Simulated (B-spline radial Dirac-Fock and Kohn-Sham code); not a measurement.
# X-ray emission lines of Fm²⁶⁺

System: Fm²⁶⁺, configuration [Xe] 4f14 5d6.

The run's input, task.json:

```json
{"items": [{
  "Z": 100,
  "q": 26,
  "cfg": [[1, 0, 2], [2, 0, 2], [2, 1, 6], [3, 0, 2], [3, 1, 6], [3, 2, 10], [4, 0, 2], [4, 1, 6], [4, 2, 10], [4, 3, 14], [5, 0, 2], [5, 1, 6], [5, 2, 6]],
  "A": 257,
  "rrms": 5.8852,
  "do": ["binding"]
}]}
```

Launch: `python xray_run.py task.json out`

Calculated with a B-spline atomic structure program, using multi-electron Dirac-Fock with separately optimised hole states, Breit and Lamb-shift corrections added in first order. A line energy is the difference of two single-hole energies; the list is a selection of electric-dipole transitions between resolved j subshells. No correlation.

| line | energy (keV) | wavelength (Å) |
| --- | --- | --- |
| Kβ2' (K-N3) | 140.563 | 0.088206 |
| Kβ2'' (K-N2) | 140.183 | 0.088444 |
| Kβ1 (K-M3) | 136.511 | 0.090824 |
| Kβ3 (K-M2) | 135.139 | 0.091746 |
| Kα1 (K-L3) | 121.053 | 0.10242 |
| Kα2 (K-L2) | 115.278 | 0.10755 |
| Lγ4 (L1-O3) | 27.397 | 0.45255 |
| Lγ3 (L1-N3) | 26.228 | 0.47272 |
| Lγ2 (L1-N2) | 25.849 | 0.47965 |
| Lγ1 (L2-N4) | 25.597 | 0.48436 |
| Lγ5 (L2-N1) | 24.706 | 0.50184 |
| Lβ3 (L1-M3) | 22.176 | 0.55910 |
| Lβ1 (L2-M4) | 21.892 | 0.56636 |
| Lβ4 (L1-M2) | 20.804 | 0.59597 |
| Lβ7 (L3-O1) | 20.479 | 0.60542 |
| Lβ2 (L3-N5) | 19.890 | 0.62334 |
| Lβ15 (L3-N4) | 19.823 | 0.62547 |
| Lη (L2-M1) | 19.431 | 0.63806 |
| Lβ6 (L3-N1) | 18.931 | 0.65491 |
| Lα1 (L3-M5) | 16.378 | 0.75704 |
| Lα2 (L3-M4) | 16.117 | 0.76928 |
| Lℓ (L3-M1) | 13.657 | 0.90786 |
| Mγ (M3-N5) | 4.4326 | 2.7971 |
| Mβ (M4-N6) | 4.1850 | 2.9626 |
| Mα1 (M5-N7) | 3.9428 | 3.1446 |
| Mα2 (M5-N6) | 3.9243 | 3.1594 |
| Mζ1 (M5-N3) | 3.1324 | 3.9581 |
| Mζ2 (M4-N2) | 3.0138 | 4.1139 |
